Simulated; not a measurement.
A basis-limit estimate, worked out

An elementary step of CH₆BNS, singlet (CH₆BNS ([CH3][NH][BH][SH]) → CH₅N ([CH3][NH2]) + BHS ([BH][S]) (still joined by a long B–N bond); bonds formed: N2–H5; bonds broken: S4–H5; bonds weakened to dative contacts: B1–N2). “Start” is the structure reached by relaxing down from the saddle towards the reactants; PBE0-D4/def2-TZVP structures. The saddle:

```xyz
10
angstrom
B -0.3505 -0.0632 1.3231
N -0.0384 0.5288 -0.0541
C 0.0396 -0.3929 -1.1849
S 1.0285 0.3621 2.3001
H 1.0544 0.8323 0.7645
H -1.3408 -0.6872 1.5568
H -0.6162 1.3337 -0.2783
H 0.3751 0.1330 -2.0798
H 0.7688 -1.1714 -0.9529
H -0.9205 -0.8751 -1.3945
```

Computed with an electronic-structure code (basis: def2-TZVPP and def2-QZVPP); correlated methods freeze the cores.

Energies in eV:

| quantity | saddle | start |
| --- | --- | --- |
| Hartree–Fock, triple zeta (X = 3) | -14097.09916 | -14099.59498 |
| Hartree–Fock, quadruple zeta (X = 4) | -14097.55494 | -14100.06017 |
| MP2 correlation, X = 3 | -18.86083 | -18.19390 |
| MP2 correlation, X = 4 | -20.18784 | -19.50406 |
| CCSD(T) correlation, X = 3 | -20.81853 | -20.24316 |

Problem. Work out the barrier at the basis limit: extrapolate Hartree–Fock as E(X) = E∞ + A exp(−7.88 √X) and the MP2 correlation as E(X) = E∞ + B X^−2.97 (the exponents that Neese and Valeev fitted for def2-TZVPP and QZVPP), then add CCSD(T) − MP2 in triple zeta.

Solution. Each step is linear, so take the differences first (saddle − start): Hartree–Fock 2.49582 (X = 3) and 2.50523 (X = 4); MP2 correlation -0.66693 and -0.68378; CCSD(T) correlation -0.57537.
Two points give E∞ = E(4) + w [E(4) − E(3)], with w = 1/(exp(7.88 (2 − √3)) − 1) = 0.1377 for Hartree–Fock and w = 1/((4/3)^2.97 − 1) = 0.7407 for the correlation.
Hartree–Fock: 2.50523 + 0.1377 × 0.00941 = 2.5065 eV.
MP2 correlation: -0.68378 + 0.7407 × (-0.01685) = -0.6963 eV.
CCSD(T) − MP2: -0.57537 − (-0.66693) = 0.0916 eV.
Sum: 2.5065 + (-0.6963) + 0.0916 = 1.9018 eV, or 43.86 kcal/mol. Plain CCSD(T) in triple zeta gives 1.9205 eV, so the larger basis shifts the result by -0.0187 eV.

The T1 diagnostic stays at or below 0.017.

Labels in which every atom is bracketed show which atoms are joined, not bond orders.

For scale, one of the runs: CCSD(T)/def2-TZVPP, 219 basis functions, launched by `dft run in.yaml --threads 4 --pin off --events-out ev --progress --plain --max-ram 9574MiB`. Time: 2.1 min of wall clock on 4 CPU threads of an AMD EPYC; the host was shared. Peak host memory: 3.4 GiB.
